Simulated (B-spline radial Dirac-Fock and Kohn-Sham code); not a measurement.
# Compton profile of Lr⁹⁹⁺

System: Lr⁹⁹⁺, 1s2 2s2.

Calculated with a radial atomic solver, using the impulse approximation on relativistic Hartree-Fock (Dirac-Fock) wave functions, averaged over the configuration. pz is in atomic units of momentum; subshell profiles are per electron, for a selection of subshells; open shells are spread over both j values by their weights.

| pz | J total | J 1s1/2 | J 2s1/2 |
| --- | --- | --- | --- |
| 0 | 0.05494 | 0.00610 | 0.0214 |
| 1.2 | 0.05482 | 0.00609 | 0.0213 |
| 1.4 | 0.05477 | 0.00609 | 0.0213 |
| 1.6 | 0.05472 | 0.00609 | 0.0213 |
| 1.8 | 0.05466 | 0.00609 | 0.0212 |
| 2 | 0.05460 | 0.00609 | 0.0212 |
| 2.5 | 0.05441 | 0.00609 | 0.0211 |
| 3 | 0.05418 | 0.00609 | 0.0210 |
| 4 | 0.05359 | 0.00608 | 0.0207 |
| 5 | 0.05285 | 0.00607 | 0.0204 |
| 7 | 0.05095 | 0.00604 | 0.0194 |
| 10 | 0.04721 | 0.00598 | 0.0176 |
| 15 | 0.03953 | 0.00584 | 0.0139 |
| 20 | 0.03152 | 0.00565 | 0.0101 |
| 30 | 0.01893 | 0.00516 | 0.00431 |
| 40 | 0.01229 | 0.00457 | 0.00157 |
| 60 | 0.007816 | 0.00337 | 0.000540 |
| 100 | 0.004073 | 0.00162 | 0.000421 |

J(0) = 0.05494. The 2s1/2 subshell gives the largest part, 78 %.

Mean momentum ⟨p⟩ by subshell (a.u.): 1s1/2 142, 2s1/2 52.2.
